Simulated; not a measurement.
Reactions of C3H5ClOSi, SMILES `C=C=C(Cl)O[SiH3]`.

Isolated molecules relaxed with PBE0-D4/def2-TZVP; ΔE leaves out vibrations. CCSD(T)/CBS is the MP2 limit (def2-TZVPP, def2-QZVPP) plus CCSD(T) − MP2 in def2-TZVPP, frozen cores. This one scheme is used for every species. Functionals use def2-TZVPP. Elements past krypton have def2 core potentials. For In outer-core shells are correlated without core-valence functions, which leaves a few kJ/mol of doubt a bond. Scalar relativity is left out up to krypton. One conformer a species, not always the lowest.

```tsv
reaction	CCSD(T)/CBS(def2) (kcal/mol)
`C=C=C(Cl)O[SiH3]` + `NCS` → `NCS[SiH3]` + `C=C=C(O)Cl`	?
`C=C=C(Cl)O[SiH3]` + `[OH][In]([Cl])[Cl]` → `[SiH3][O][In]([Cl])[Cl]` + `C=C=C(O)Cl`	-3.7
`C=C=C(Cl)O[SiH3]` + `O=C([SiH3])S` → `O=C([SiH3])S[SiH3]` + `C=C=C(O)Cl`	5.3
`C=C=C(Cl)O[SiH3]` + `C=C[SiH3]` → `[SiH3]/C=C/[SiH3]` + `C=C=C(O)Cl`	?
`C=C=C(Cl)O[SiH3]` + `CC(N)N` → `CC(N)N[SiH3]` + `C=C=C(O)Cl`	9.6
`C=C=C(Cl)O[SiH3]` + H₂ → `C=C=CCl` + silanol	-23.7
`C=C=C(Cl)O[SiH3]` + `O[CH2][ZnH]` → `[SiH3]O[CH2][ZnH]` + `C=C=C(O)Cl`	-2.8
```

(1) Fill in the missing values. (Best estimate.)

Largest T1 diagnostic: 0.017, for `O=C([SiH3])S`.

Results:

(1) The program gave: `C=C=C(Cl)O[SiH3]` + `NCS` → `NCS[SiH3]` + `C=C=C(O)Cl`: +7.1 kcal/mol; `C=C=C(Cl)O[SiH3]` + `C=C[SiH3]` → `[SiH3]/C=C/[SiH3]` + `C=C=C(O)Cl`: +20.5 kcal/mol.

Wall times of runs on species here (2 to 15 atoms): PBE0-D4/def2-TZVPP single point (17 runs), 0.05 to 4.2 s each on 2 to 4 threads; PBE0-D4/def2-TZVP vibrational analysis (15 runs), 0.15 s to 3.5 min each on 2 to 4 threads, plus one NVIDIA H100 GPU for one of the runs. They ran on various AMD EPYC, Arm Neoverse and Intel Xeon processors (where recorded). Some hosts and some GPUs were shared with other jobs. The program was a development build.
